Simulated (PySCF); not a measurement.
BBr2, charge +1, singlet, at a GFN2-xTB geometry (a state made from the parent by changing its charge); B3LYP/def2-SVP run with PySCF.

The PySCF input:
```python
from pyscf import gto, scf, dft

mol = gto.M(
    atom='''
Br   -0.00000000   -0.00000000   -1.74081997
B     0.00000000    0.00000000    0.00000000
Br    0.00000000    0.00000000    1.74081997
''',
    basis='def2-svp',
    charge=1,
    verbose=4,
)

mf = dft.RKS(mol)
mf.xc = 'b3lyp'
mf.conv_tol = 1e-12
mf.kernel()
```

Task: Write the output that PySCF gives for this input, abridged.

Result: 
```
PySCF version 2.14.0

[INPUT] verbose = 4
[INPUT] num. atoms = 3
[INPUT] num. electrons = 74
[INPUT] charge = 1
[INPUT] spin (= nelec alpha-beta = 2S) = 0
[INPUT] symmetry False subgroup None
[INPUT] Mole.unit = angstrom
[INPUT] Symbol           X                Y                Z      unit          X                Y                Z       unit  Magmom
[INPUT]  1 Br     0.000000000000   0.000000000000  -1.740819970000 AA    0.000000000000   0.000000000000  -3.289672975474 Bohr   0.0
[INPUT]  2 B      0.000000000000   0.000000000000   0.000000000000 AA    0.000000000000   0.000000000000   0.000000000000 Bohr   0.0
[INPUT]  3 Br     0.000000000000   0.000000000000   1.740819970000 AA    0.000000000000   0.000000000000   3.289672975474 Bohr   0.0

nuclear repulsion = 292.582274036355
number of shells = 30
number of NR pGTOs = 172
number of NR cGTOs = 78
basis = def2-svp
ecp = {}

******** <class 'pyscf.dft.rks.RKS'> ********
method = RKS
initial guess = minao
damping factor = 0
level_shift factor = 0
DIIS = <class 'pyscf.scf.diis.CDIIS'>
diis_start_cycle = 1
diis_space = 8
diis_damp = 0
SCF conv_tol = 1e-12
SCF conv_tol_grad = None
SCF max_cycles = 50
direct_scf = True
direct_scf_tol = 1e-13
XC library pyscf.dft.libxc version 7.1.2
    S. Lehtola, C. Steigemann, M. J. T. Oliveira, and M. A. L. Marques,  SoftwareX 7, 1–5 (2018)
XC functionals = b3lyp
    P. J. Stephens, F. J. Devlin, C. F. Chabalowski, and M. J. Frisch,  J. Phys. Chem. 98, 11623 (1994)
radial grids:
    Treutler-Ahlrichs [JCP 102, 346 (1995); DOI:10.1063/1.469408] (M4) radial grids

becke partition: Becke, JCP 88, 2547 (1988); DOI:10.1063/1.454033
pruning grids: <function nwchem_prune>
grids dens level: 3
symmetrized grids: False
atomic radii adjust function: <function treutler_atomic_radii_adjust>
small_rho_cutoff = 0
Set gradient conv threshold to 1e-06
Initial guess from minao.
tot grids = 54896
init E= -5171.00439826955
  HOMO = -0.340927208951653  LUMO = -0.0817505629054901  gap/eV = 7.05256
cycle= 1 E= -5172.27205619967  delta_E= -1.27  |g|= 0.331  |ddm|= 2.38
  HOMO = -0.584235338325331  LUMO = -0.360468397457647  gap/eV = 6.08901
cycle= 2 E= -5172.22616862785  delta_E= 0.0459  |g|= 0.498  |ddm|= 0.905
  HOMO = -0.572212003667482  LUMO = -0.304520105603939  gap/eV = 7.28427
cycle= 3 E= -5172.29888191353  delta_E= -0.0727  |g|= 0.135  |ddm|= 0.607
  HOMO = -0.563923400790743  LUMO = -0.304911635012111  gap/eV = 7.04807
cycle= 4 E= -5172.30234897146  delta_E= -0.00347  |g|= 0.0102  |ddm|= 0.144
  HOMO = -0.562286746218372  LUMO = -0.302204159264134  gap/eV = 7.07721
cycle= 5 E= -5172.30237538226  delta_E= -2.64e-05  |g|= 0.00146  |ddm|= 0.0143
  HOMO = -0.562575129652488  LUMO = -0.302362294990325  gap/eV = 7.08075
cycle= 6 E= -5172.30237598934  delta_E= -6.07e-07  |g|= 0.00013  |ddm|= 0.00268
  HOMO = -0.562551083784541  LUMO = -0.302353552495049  gap/eV = 7.08034
cycle= 7 E= -5172.30237599389  delta_E= -4.55e-09  |g|= 2.46e-05  |ddm|= 0.00023
  HOMO = -0.562553820465042  LUMO = -0.30235554612365  gap/eV = 7.08036
cycle= 8 E= -5172.30237599407  delta_E= -1.81e-10  |g|= 2.11e-06  |ddm|= 2.99e-05
  HOMO = -0.562553863441206  LUMO = -0.302355506922858  gap/eV = 7.08036
cycle= 9 E= -5172.30237599407  delta_E= 3.64e-12  |g|= 1.62e-07  |ddm|= 2.73e-06
  HOMO = -0.562553860492633  LUMO = -0.302355491577107  gap/eV = 7.08036
cycle= 10 E= -5172.30237599407  delta_E= -3.64e-12  |g|= 6.12e-09  |ddm|= 1.86e-07
  HOMO = -0.562553860464903  LUMO = -0.302355491275388  gap/eV = 7.08036
cycle= 11 E= -5172.30237599408  delta_E= -5.46e-12  |g|= 2.54e-09  |ddm|= 5.37e-09
  HOMO = -0.562553860432877  LUMO = -0.302355491337806  gap/eV = 7.08036
cycle= 12 E= -5172.30237599407  delta_E= 1e-11  |g|= 3.16e-09  |ddm|= 1.03e-09
  HOMO = -0.562553860112734  LUMO = -0.302355490888179  gap/eV = 7.08036
cycle= 13 E= -5172.30237599408  delta_E= -1.64e-11  |g|= 2.29e-09  |ddm|= 3.12e-09
  HOMO = -0.562553859706815  LUMO = -0.302355490110023  gap/eV = 7.08036
cycle= 14 E= -5172.30237599407  delta_E= 1.09e-11  |g|= 3.3e-09  |ddm|= 5.84e-09
  HOMO = -0.562553860046168  LUMO = -0.302355490402034  gap/eV = 7.08036
cycle= 15 E= -5172.30237599408  delta_E= -5.46e-12  |g|= 3.16e-09  |ddm|= 3.13e-09
  HOMO = -0.562553860622717  LUMO = -0.302355490704628  gap/eV = 7.08036
cycle= 16 E= -5172.30237599408  delta_E= -1.82e-12  |g|= 5.37e-09  |ddm|= 5.44e-09
  HOMO = -0.562553860502044  LUMO = -0.302355491078807  gap/eV = 7.08036
cycle= 17 E= -5172.30237599408  delta_E=    0  |g|= 1.09e-09  |ddm|= 5.09e-09
  HOMO = -0.562553860380828  LUMO = -0.302355491219549  gap/eV = 7.08036
Extra cycle  E= -5172.30237599407  delta_E= 5.46e-12  |g|= 2.15e-09  |ddm|= 3.51e-09
converged SCF energy = -5172.30237599407
```
